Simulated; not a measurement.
The multiplicity was assumed; other spin states weren't computed. def2 core potentials replace the inner electrons of Zr.

These are PBE-D3(BJ)/def2-SVP run with values and carry that method's errors. No frequencies were computed at this level.

Input:
```yaml
crystal:
  periodic: [false, false, false]
  atoms:
    - { symbol: Zr, position_ang: [2.51279, 0.021615, 0.01062] }
    - { symbol: Zr, position_ang: [0.002452, 2.463709, 0.007263] }
    - { symbol: Zr, position_ang: [-0.003763, 0.016756, 2.504689] }
    - { symbol: Zr, position_ang: [-2.523089, 0.007984, 0.022174] }
    - { symbol: Zr, position_ang: [-0.005538, -2.464589, -0.03247] }
    - { symbol: Zr, position_ang: [0.022923, 0.021838, -2.482481] }
    - { symbol: O, position_ang: [1.38518, 1.348898, 1.353141] }
    - { symbol: H, position_ang: [1.920458, 1.93238, 1.916692] }
    - { symbol: O, position_ang: [1.161654, 1.10341, -1.152794] }
    - { symbol: O, position_ang: [1.125134, -1.139628, 1.149123] }
    - { symbol: O, position_ang: [1.355119, -1.375708, -1.348374] }
    - { symbol: H, position_ang: [1.956939, -1.921697, -1.946935] }
    - { symbol: O, position_ang: [-1.097974, 1.125931, 1.140095] }
    - { symbol: O, position_ang: [-1.403612, 1.392979, -1.372679] }
    - { symbol: H, position_ang: [-1.950689, 1.937713, -1.901946] }
    - { symbol: O, position_ang: [-1.371998, -1.374032, 1.373029] }
    - { symbol: H, position_ang: [-1.952499, -1.971175, 1.926562] }
    - { symbol: O, position_ang: [-1.147581, -1.141939, -1.162737] }
    - { symbol: O, position_ang: [3.512733, 1.9369, -0.012502] }
    - { symbol: O, position_ang: [1.928428, 3.494784, -0.028112] }
    - { symbol: C, position_ang: [3.137214, 3.136061, -0.005439] }
    - { symbol: C, position_ang: [4.243123, 4.232214, -0.017057] }
    - { symbol: F, position_ang: [4.438009, 4.679807, -1.226116] }
    - { symbol: F, position_ang: [5.380991, 3.796605, 0.495706] }
    - { symbol: F, position_ang: [3.84384, 5.326304, 0.761234] }
    - { symbol: O, position_ang: [3.520519, 0.010525, 1.963659] }
    - { symbol: O, position_ang: [1.931489, -0.012462, 3.49024] }
    - { symbol: C, position_ang: [3.139881, 0.000186, 3.140101] }
    - { symbol: C, position_ang: [4.213866, -0.012817, 4.229048] }
    - { symbol: F, position_ang: [4.849942, 1.212404, 4.30977] }
    - { symbol: F, position_ang: [5.154648, -0.925672, 3.997509] }
    - { symbol: F, position_ang: [3.75155, -0.26697, 5.450638] }
    - { symbol: O, position_ang: [3.494011, -1.958053, -0.003912] }
    - { symbol: O, position_ang: [1.944666, -3.504196, 0.000986] }
    - { symbol: C, position_ang: [3.122114, -3.135741, -0.006056] }
    - { symbol: C, position_ang: [4.20529, -4.218664, -0.024523] }
    - { symbol: F, position_ang: [4.792456, -4.381574, 1.204812] }
    - { symbol: F, position_ang: [5.224781, -3.949965, -0.840252] }
    - { symbol: F, position_ang: [3.734206, -5.410848, -0.371959] }
    - { symbol: O, position_ang: [3.553226, -0.009778, -1.980039] }
    - { symbol: O, position_ang: [1.932057, 0.007406, -3.518786] }
    - { symbol: C, position_ang: [3.139809, 0.001199, -3.140483] }
    - { symbol: C, position_ang: [4.202746, 0.018497, -4.197336] }
    - { symbol: F, position_ang: [4.301306, 1.199095, -4.849502] }
    - { symbol: F, position_ang: [3.998084, -0.922178, -5.180539] }
    - { symbol: F, position_ang: [5.459159, -0.248575, -3.717741] }
    - { symbol: O, position_ang: [-0.011436, 3.537427, 1.918655] }
    - { symbol: O, position_ang: [0.021983, 1.957203, 3.522242] }
    - { symbol: C, position_ang: [0.035284, 3.130356, 3.147378] }
    - { symbol: C, position_ang: [-0.019313, 4.219837, 4.226395] }
    - { symbol: F, position_ang: [-1.204274, 4.876534, 4.293656] }
    - { symbol: F, position_ang: [0.9104, 5.196221, 3.952508] }
    - { symbol: F, position_ang: [0.277387, 3.704749, 5.446685] }
    - { symbol: O, position_ang: [-1.93219, 3.538849, 0.006538] }
    - { symbol: O, position_ang: [-3.510936, 1.947787, -0.055181] }
    - { symbol: C, position_ang: [-3.145273, 3.129646, 0.011928] }
    - { symbol: C, position_ang: [-4.185445, 4.224564, -0.035144] }
    - { symbol: F, position_ang: [-4.379881, 4.771571, -1.234515] }
    - { symbol: F, position_ang: [-3.952827, 5.199005, 0.87263] }
    - { symbol: F, position_ang: [-5.415905, 3.718846, 0.384648] }
    - { symbol: O, position_ang: [0.014811, 3.5079, -1.929421] }
    - { symbol: O, position_ang: [0.011072, 1.953996, -3.553473] }
    - { symbol: C, position_ang: [0.000721, 3.152506, -3.147713] }
    - { symbol: C, position_ang: [0.018112, 4.242277, -4.235425] }
    - { symbol: F, position_ang: [-1.189804, 4.305384, -4.84288] }
    - { symbol: F, position_ang: [0.944837, 3.994425, -5.126801] }
    - { symbol: F, position_ang: [0.230419, 5.437512, -3.705186] }
    - { symbol: O, position_ang: [-1.967099, 0.022765, 3.548466] }
    - { symbol: O, position_ang: [-3.519185, 0.007462, 1.957935] }
    - { symbol: C, position_ang: [-3.145346, -0.01109, 3.108988] }
    - { symbol: C, position_ang: [-4.234933, 0.008998, 4.223735] }
    - { symbol: F, position_ang: [-4.285694, 1.192352, 4.822383] }
    - { symbol: F, position_ang: [-3.956805, -0.9663, 5.161609] }
    - { symbol: F, position_ang: [-5.427123, -0.265089, 3.689171] }
    - { symbol: O, position_ang: [-0.029305, -1.964171, 3.502787] }
    - { symbol: O, position_ang: [0.023501, -3.53205, 1.962461] }
    - { symbol: C, position_ang: [0.015834, -3.136596, 3.125322] }
    - { symbol: C, position_ang: [0.000402, -4.192567, 4.212636] }
    - { symbol: F, position_ang: [-1.209378, -4.259268, 4.852468] }
    - { symbol: F, position_ang: [0.925698, -3.959841, 5.154975] }
    - { symbol: F, position_ang: [0.250326, -5.410448, 3.707832] }
    - { symbol: O, position_ang: [-3.528189, -1.942725, -0.012998] }
    - { symbol: O, position_ang: [-1.948822, -3.565652, -0.00511] }
    - { symbol: C, position_ang: [-3.135813, -3.149716, 0.004666] }
    - { symbol: C, position_ang: [-4.21281, -4.258118, -0.000908] }
    - { symbol: F, position_ang: [-4.67001, -4.471744, 1.243741] }
    - { symbol: F, position_ang: [-3.742924, -5.367334, -0.506953] }
    - { symbol: F, position_ang: [-5.30062, -3.87168, -0.749936] }
    - { symbol: O, position_ang: [-3.526547, 0.015539, -1.94846] }
    - { symbol: O, position_ang: [-1.969316, 0.003026, -3.546692] }
    - { symbol: C, position_ang: [-3.161213, 0.000655, -3.122699] }
    - { symbol: C, position_ang: [-4.219873, -0.013736, -4.228213] }
    - { symbol: F, position_ang: [-4.831669, 1.204405, -4.309668] }
    - { symbol: F, position_ang: [-5.21593, -0.903993, -3.953875] }
    - { symbol: F, position_ang: [-3.727142, -0.255594, -5.431599] }
    - { symbol: O, position_ang: [0.004296, -3.515186, -1.948957] }
    - { symbol: O, position_ang: [-0.009389, -1.937804, -3.52506] }
    - { symbol: C, position_ang: [-0.015234, -3.136738, -3.129995] }
    - { symbol: C, position_ang: [-0.033315, -4.26334, -4.200823] }
    - { symbol: F, position_ang: [-1.23431, -4.852154, -4.298584] }
    - { symbol: F, position_ang: [0.901089, -5.162674, -4.001595] }
    - { symbol: F, position_ang: [0.274122, -3.704074, -5.448359] }
basis:
  gaussian: { orbitals: def2-svp }
hamiltonian:
  xc: pbe
  dispersion: d3bj
relax:
  max_steps: 150
  f_tol: 0.02
scf:
  lower_state_search: light
```

Output:

```
[...]
mean field -195684.45218319 eV, -7191.2709780467 hartree, gradient 3.5e-5 eV, S^2 0.000000; 0 other end points of the search recorded, 0 dependent functions left out
reference -195684.45236470 eV, -7191.2709847169 hartree; 400, 400 occupied and 1094, 1094 virtual orbitals, 15596 factors
relax step  30: F+E_penalty+E_count = -195690.04433186 eV  Δ(F+E_penalty+E_count) = -4.300e-4 eV  max|allowed force component| = 2.577e-2 eV/Å  Δτ_max = 0.0484 Å  (39 SCF iters, accepted)
these checks for a lower state are left out or cut short: starts, cluster_reference, orbital_swaps, neighbouring_geometries, increment
15596 factors; their error is unknown
1.04 GiB of the device are held for the grids
53.06 GiB of device memory are held for the factors and their scratch space
mean field -195684.45345976 eV, -7191.2710249599 hartree, gradient 3.5e-5 eV, S^2 0.000000; 0 other end points of the search recorded, 0 dependent functions left out
reference -195684.45364127 eV, -7191.2710316301 hartree; 400, 400 occupied and 1094, 1094 virtual orbitals, 15596 factors
relax step  31: F+E_penalty+E_count = -195690.04440180 eV  Δ(F+E_penalty+E_count) = -6.994e-5 eV  max|allowed force component| = 3.374e-2 eV/Å  Δτ_max = 0.0227 Å  (40 SCF iters, accepted)
these checks for a lower state are left out or cut short: starts, cluster_reference, orbital_swaps, neighbouring_geometries, increment
15596 factors; their error is unknown
1.04 GiB of the device are held for the grids
53.06 GiB of device memory are held for the factors and their scratch space
mean field -195684.45372961 eV, -7191.2710348767 hartree, gradient 3.4e-5 eV, S^2 0.000000; 0 other end points of the search recorded, 0 dependent functions left out
reference -195684.45391112 eV, -7191.2710415470 hartree; 400, 400 occupied and 1094, 1094 virtual orbitals, 15596 factors
relax step  32: F+E_penalty+E_count = -195690.04461506 eV  Δ(F+E_penalty+E_count) = -2.133e-4 eV  max|allowed force component| = 2.087e-2 eV/Å  Δτ_max = 0.0066 Å  (41 SCF iters, accepted)
these checks for a lower state are left out or cut short: starts, cluster_reference, orbital_swaps, neighbouring_geometries, increment
15596 factors; their error is unknown
1.04 GiB of the device are held for the grids
53.06 GiB of device memory are held for the factors and their scratch space
mean field evaluation 256: about -195684.4544 eV, gradient 2.1e-5 eV
mean field -195684.45438026 eV, -7191.2710587874 hartree, gradient 3.5e-5 eV, S^2 0.000000; 0 other end points of the search recorded, 0 dependent functions left out
reference -195684.45456177 eV, -7191.2710654580 hartree; 400, 400 occupied and 1094, 1094 virtual orbitals, 15596 factors
relax step  33: F+E_penalty+E_count = -195690.04485486 eV  Δ(F+E_penalty+E_count) = -2.398e-4 eV  max|allowed force component| = 9.651e-3 eV/Å  Δτ_max = 0.0200 Å  (40 SCF iters, accepted)
15596 factors; their error is unknown
1.04 GiB of the device are held for the grids
53.06 GiB of device memory are held for the factors and their scratch space
mean field evaluation 288: about -195684.4544 eV, gradient 3.1e-5 eV
mean field -195684.45438026 eV, -7191.2710587874 hartree, gradient 4.6e-5 eV, S^2 0.000000; 1 other end points of the search recorded, 0 dependent functions left out
reference -195684.45456178 eV, -7191.2710654580 hartree; 400, 400 occupied and 1094, 1094 virtual orbitals, 15596 factors
Total energy: -195690.04503637 eV, -7191.4765116101 hartree
Atom 0 at     2.551757    -0.045914     0.002031 Å, force    -0.000478    -0.000475     0.000091 eV/Å
Atom 1 at     0.037095     2.466540     0.031940 Å, force     0.001040     0.000252     0.000227 eV/Å
Atom 2 at     0.042429    -0.080261     2.511913 Å, force     0.001173    -0.000876    -0.000750 eV/Å
Atom 3 at    -2.473860    -0.044705    -0.002425 Å, force    -0.000629    -0.000166    -0.000056 eV/Å
Atom 4 at     0.036739    -2.557796    -0.033414 Å, force     0.000040    -0.000220     0.000004 eV/Å
Atom 5 at     0.040323    -0.010991    -2.513008 Å, force     0.000021    -0.000315     0.000523 eV/Å
Atom 6 at     1.449110     1.346161     1.428512 Å, force     0.000609    -0.001045     0.000351 eV/Å
Atom 7 at     2.005645     1.916754     1.989627 Å, force     0.000062     0.000665     0.000090 eV/Å
Atom 8 at     1.086568     1.014655    -1.031976 Å, force    -0.000204     0.000534    -0.000069 eV/Å
Atom 9 at     1.081862    -1.102156     1.027510 Å, force    -0.000565    -0.000157     0.000953 eV/Å
Atom 10 at     1.449459    -1.436791    -1.428398 Å, force     0.000670    -0.000098    -0.000441 eV/Å
Atom 11 at     2.014626    -1.985997    -2.001903 Å, force     0.000239    -0.000213    -0.000265 eV/Å
Atom 12 at    -1.004945     0.985134     1.058079 Å, force    -0.000846     0.000177     0.000043 eV/Å
Atom 13 at    -1.371103     1.384215    -1.393637 Å, force     0.001442    -0.000401     0.000134 eV/Å
Atom 14 at    -1.928461     1.958202    -1.950631 Å, force    -0.000223    -0.000399     0.000258 eV/Å
Atom 15 at    -1.371787    -1.474485     1.391845 Å, force     0.000759     0.000361    -0.000933 eV/Å
Atom 16 at    -1.940653    -2.028486     1.957260 Å, force    -0.000050     0.000246     0.000423 eV/Å
Atom 17 at    -1.001586    -1.072645    -1.056032 Å, force    -0.000533     0.000229    -0.000026 eV/Å
Atom 18 at     3.606012     1.918751    -0.054460 Å, force    -0.000888     0.001485    -0.001697 eV/Å
Atom 19 at     1.999882     3.524603    -0.035261 Å, force     0.000469    -0.000495    -0.003912 eV/Å
Atom 20 at     3.183760     3.104343    -0.172587 Å, force     0.007565     0.005341     0.007638 eV/Å
Atom 21 at     4.238151     4.155855    -0.617565 Å, force    -0.006167    -0.004477    -0.003529 eV/Å
Atom 22 at     4.291310     4.126578    -1.969472 Å, force    -0.000308     0.000293     0.002650 eV/Å
Atom 23 at     5.452076     3.862688    -0.131849 Å, force     0.000280    -0.001837    -0.001155 eV/Å
Atom 24 at     3.895973     5.389564    -0.225809 Å, force    -0.001289    -0.000379     0.000223 eV/Å
Atom 25 at     3.607889    -0.141293     1.962138 Å, force    -0.000308    -0.000188     0.000175 eV/Å
Atom 26 at     2.003397    -0.162043     3.569565 Å, force    -0.000635     0.001034     0.000236 eV/Å
Atom 27 at     3.196147    -0.209005     3.155369 Å, force     0.000710    -0.001096    -0.000744 eV/Å
Atom 28 at     4.300283    -0.291241     4.246740 Å, force     0.000537     0.000927    -0.000100 eV/Å
Atom 29 at     4.701408     0.969260     4.532186 Å, force    -0.000273    -0.000686     0.000501 eV/Å
Atom 30 at     5.356272    -0.989794     3.807640 Å, force    -0.000192     0.000441     0.000152 eV/Å
Atom 31 at     3.835128    -0.858553     5.366339 Å, force     0.000036    -0.000586     0.000024 eV/Å
Atom 32 at     3.607077    -2.010165     0.056055 Å, force    -0.000489     0.000421     0.001134 eV/Å
Atom 33 at     1.998433    -3.614384     0.032822 Å, force    -0.000453     0.000624     0.000654 eV/Å
Atom 34 at     3.186056    -3.197843     0.150271 Å, force     0.000127    -0.000105    -0.004362 eV/Å
Atom 35 at     4.244148    -4.272208     0.525800 Å, force    -0.000825     0.001312     0.000668 eV/Å
Atom 36 at     4.240790    -4.394793     1.873299 Å, force     0.000151     0.000015     0.004804 eV/Å
Atom 37 at     5.470747    -3.910360     0.129359 Å, force     0.003008     0.001077    -0.001730 eV/Å
Atom 38 at     3.941790    -5.460120    -0.015615 Å, force    -0.001500    -0.003376    -0.001178 eV/Å
Atom 39 at     3.608533     0.063794    -1.960525 Å, force    -0.000607     0.002945     0.001380 eV/Å
Atom 40 at     2.001825     0.084505    -3.565699 Å, force     0.000347    -0.000098     0.001117 eV/Å
Atom 41 at     3.185540     0.215219    -3.141703 Å, force     0.000941    -0.005330    -0.003704 eV/Å
Atom 42 at     4.227136     0.696051    -4.189863 Å, force    -0.001542    -0.000080     0.000792 eV/Å
Atom 43 at     4.146127     2.044471    -4.252504 Å, force     0.001089     0.002110     0.000921 eV/Å
Atom 44 at     3.962186     0.190246    -5.402661 Å, force     0.000062     0.001570    -0.000344 eV/Å
Atom 45 at     5.472724     0.354804    -3.836152 Å, force    -0.000128    -0.001189     0.000043 eV/Å
Atom 46 at    -0.046063     3.495825     2.006120 Å, force    -0.000796    -0.001247    -0.000420 eV/Å
Atom 47 at    -0.043077     1.870613     3.592764 Å, force    -0.005325     0.000195    -0.001753 eV/Å
Atom 48 at    -0.174955     3.059534     3.185713 Å, force     0.009651     0.003528     0.003793 eV/Å
Atom 49 at    -0.622501     4.103593     4.246144 Å, force    -0.002984     0.002719    -0.002191 eV/Å
Atom 50 at    -1.970960     4.191078     4.185822 Å, force     0.003981    -0.001183     0.001945 eV/Å
Atom 51 at    -0.099153     5.310486     3.988037 Å, force    -0.004747    -0.006479     0.002030 eV/Å
Atom 52 at    -0.269615     3.728749     5.482219 Å, force    -0.000416     0.002578    -0.003751 eV/Å
Atom 53 at    -1.924349     3.523079     0.112244 Å, force     0.000224     0.000080     0.001573 eV/Å
Atom 54 at    -3.529614     1.917102     0.094860 Å, force    -0.000068     0.000392     0.000944 eV/Å
Atom 55 at    -3.116891     3.108824     0.175949 Å, force    -0.000607     0.000336    -0.003302 eV/Å
Atom 56 at    -4.212989     4.204165     0.302336 Å, force     0.000921     0.000120     0.000360 eV/Å
Atom 57 at    -4.567739     4.589135    -0.945022 Å, force     0.000307    -0.000357     0.000109 eV/Å
Atom 58 at    -3.751636     5.271227     0.967564 Å, force     0.000101     0.000175    -0.000353 eV/Å
Atom 59 at    -5.296283     3.730592     0.931426 Å, force    -0.001002    -0.000161     0.000325 eV/Å
Atom 60 at     0.116692     3.549908    -1.919401 Å, force     0.000585     0.000386    -0.000925 eV/Å
Atom 61 at     0.111486     1.962383    -3.542791 Å, force     0.001079     0.000535    -0.000226 eV/Å
Atom 62 at     0.199057     3.148975    -3.114503 Å, force    -0.001250     0.000577    -0.000540 eV/Å
Atom 63 at     0.381191     4.240466    -4.206915 Å, force     0.001455    -0.000634     0.001076 eV/Å
Atom 64 at    -0.818060     4.469583    -4.786322 Å, force    -0.000170    -0.000784     0.001051 eV/Å
Atom 65 at     1.242222     3.822083    -5.146845 Å, force    -0.002014     0.000857    -0.000284 eV/Å
Atom 66 at     0.831835     5.385488    -3.680822 Å, force    -0.001106    -0.000433    -0.000428 eV/Å
Atom 67 at    -1.921130    -0.012167     3.567103 Å, force    -0.000923     0.002807    -0.001549 eV/Å
Atom 68 at    -3.528241     0.015414     1.962459 Å, force     0.001631     0.002878    -0.002103 eV/Å
Atom 69 at    -3.105206     0.129850     3.147757 Å, force    -0.002848    -0.009163     0.005048 eV/Å
Atom 70 at    -4.150664     0.574848     4.207713 Å, force     0.005454     0.000282    -0.001981 eV/Å
Atom 71 at    -4.124055     1.926667     4.257877 Å, force     0.000782     0.007177    -0.000001 eV/Å
Atom 72 at    -3.849515     0.092666     5.420793 Å, force     0.001031    -0.001998     0.002457 eV/Å
Atom 73 at    -5.385313     0.179410     3.873120 Å, force    -0.005127    -0.001064    -0.002133 eV/Å
Atom 74 at     0.113567    -2.053730     3.540879 Å, force     0.002569    -0.000457    -0.000364 eV/Å
Atom 75 at     0.109766    -3.641607     1.916954 Å, force     0.000788    -0.000412    -0.000229 eV/Å
Atom 76 at     0.172834    -3.242361     3.113756 Å, force    -0.005018     0.000944     0.000954 eV/Å
Atom 77 at     0.276233    -4.340546     4.209483 Å, force     0.001231     0.000230     0.000412 eV/Å
Atom 78 at    -0.954274    -4.529591     4.736936 Å, force     0.000812    -0.000205    -0.001109 eV/Å
Atom 79 at     1.109714    -3.953819     5.186851 Å, force    -0.000870    -0.000315     0.000210 eV/Å
Atom 80 at     0.708976    -5.499661     3.699752 Å, force     0.000398    -0.000207     0.000061 eV/Å
Atom 81 at    -3.530972    -2.004287    -0.094843 Å, force     0.000081    -0.000004    -0.001126 eV/Å
Atom 82 at    -1.926909    -3.612131    -0.117926 Å, force     0.000007    -0.000066    -0.000627 eV/Å
Atom 83 at    -3.119694    -3.197284    -0.165960 Å, force    -0.000506     0.000528     0.002334 eV/Å
Atom 84 at    -4.221866    -4.290368    -0.252589 Å, force    -0.000028     0.000027    -0.000099 eV/Å
Atom 85 at    -4.599979    -4.604035     1.008212 Å, force     0.000570    -0.000132    -0.000604 eV/Å
Atom 86 at    -3.760809    -5.396013    -0.851037 Å, force    -0.000003    -0.000027    -0.000333 eV/Å
Atom 87 at    -5.290967    -3.842362    -0.923893 Å, force    -0.000183    -0.000059     0.000405 eV/Å
Atom 88 at    -3.528255    -0.091971    -1.963613 Å, force     0.000084    -0.001373     0.000924 eV/Å
Atom 89 at    -1.924011    -0.070804    -3.571010 Å, force    -0.001022     0.000357     0.000002 eV/Å
Atom 90 at    -3.116266    -0.136031    -3.158058 Å, force     0.000731     0.001545    -0.000854 eV/Å
Atom 91 at    -4.223300    -0.216869    -4.246748 Å, force    -0.000413    -0.000213     0.000037 eV/Å
Atom 92 at    -4.705041     1.029864    -4.451570 Å, force     0.000697    -0.000798    -0.000367 eV/Å
Atom 93 at    -5.228689    -1.006736    -3.842676 Å, force     0.000157     0.000765    -0.000220 eV/Å
Atom 94 at    -3.736470    -0.685794    -5.402057 Å, force    -0.000263    -0.000292     0.000500 eV/Å
Atom 95 at    -0.044253    -3.586857    -2.008942 Å, force    -0.001790     0.000817     0.000050 eV/Å
Atom 96 at    -0.040131    -1.959652    -3.594301 Å, force    -0.002619     0.000873     0.000616 eV/Å
Atom 97 at    -0.154946    -3.151557    -3.190310 Å, force     0.008021    -0.002131     0.000212 eV/Å
Atom 98 at    -0.550645    -4.199435    -4.267405 Å, force    -0.001729    -0.000868     0.002418 eV/Å
Atom 99 at    -1.902333    -4.238191    -4.320548 Å, force    -0.002862    -0.000114    -0.000553 eV/Å
Atom 100 at    -0.096972    -5.419275    -3.950728 Å, force     0.000132     0.000887     0.000242 eV/Å
Atom 101 at    -0.081734    -3.857785    -5.474621 Å, force     0.000970     0.000807    -0.002877 eV/Å
Dipole moment:     0.131439    -0.117335     0.003601 e Å
```
